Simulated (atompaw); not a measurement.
**What one change does to a pseudopotential (uranium, PAW (atompaw))**

| Quantity | Value |
| --- | --- |
| Element | U |
| Generator | atompaw 4.2.0.5 |
| Type | PAW |
| Functional | PBE |
| Relativity | scalar-relativistic |
| Frozen core | [Xe] 4f14 5d10 |
| Valence charge | 14 |
| Reference configuration | 5f3 6s2 6p6 6d1 7s2 7p0 |
| Partial waves | 6s (bound); 7s (bound); 6p (bound); 7p (bound, empty); 6d (bound); 6d channel at 0.95 Ry; 5f (bound); 5f channel at 3.25 Ry |
| Local potential | vpsmatchnc scheme with l = 4 at 1 Ry, radius 2.50 bohr |
| Core correction | smooth core density matched at 1.35 bohr |
| Augmentation charge | sinc compensation charge, radius 2.20 bohr; PAW radius 2.60 bohr; waves and projectors: bloechl |

Change: wave 6d channel at 0.95 Ry becomes 6d channel at 2.9 Ry.

Cutoffs: the cutoffs (Ry, on a coarse ladder) from which the occupation-weighted sum of valence levels, in a spherical-Bessel basis at the reference potential, stays within 10 and 1 mRy of its value at 400 Ry; they do not see the model core or the augmentation charge, which bear on the density cutoff.

What does the change do?

The potential gets neither clearly harder nor softer (70 Ry and 80 Ry → 70 Ry and 80 Ry); both files keep a bound ghost (s); the range in which the d phases agree widens (upper end 0.2 → 4.8).

```csv
quantity,base,changed
"cutoff, loose",70 Ry,70 Ry
"cutoff, tight",80 Ry,80 Ry
loose cutoff by channel (10 mRy a level),"s 50 Ry, p 40 Ry, d 10 Ry, f 50 Ry","s 50 Ry, p 40 Ry, d 25 Ry, f 50 Ry"
bound ghosts,s,s
s: phases at 2.62 bohr within 0.05 rad from the reference energy up to (Ry; the scan ends near 5),0.8,0.8
p: phases at 2.62 bohr within 0.05 rad from the reference energy up to (Ry; the scan ends near 5),1.0,1.0
d: phases at 2.62 bohr within 0.05 rad from the reference energy up to (Ry; the scan ends near 5),0.2,4.8
f: phases at 2.62 bohr within 0.05 rad from the reference energy up to (Ry; the scan ends near 5),to the end of the scan,to the end of the scan
lowest overlap eigenvalue by channel,"s 0.07, p 0.24, d 0.01, f 1.00","s 0.07, p 0.24, d 0.46, f 1.00"
```

 A true bound ghost makes a file unfit for plane-wave use even where its test errors are small: the radial tests pick states by their node count and pass the ghost by. The cutoffs see the waves, projectors and local potential, not the compensation charge or the core.

The phases are scanned on a grid, which can step over a narrow ghost, so a range of agreement may be shorter than given.

Time and hardware: two timed runs behind this took 11 s of wall time each, on one thread (processor not recorded).
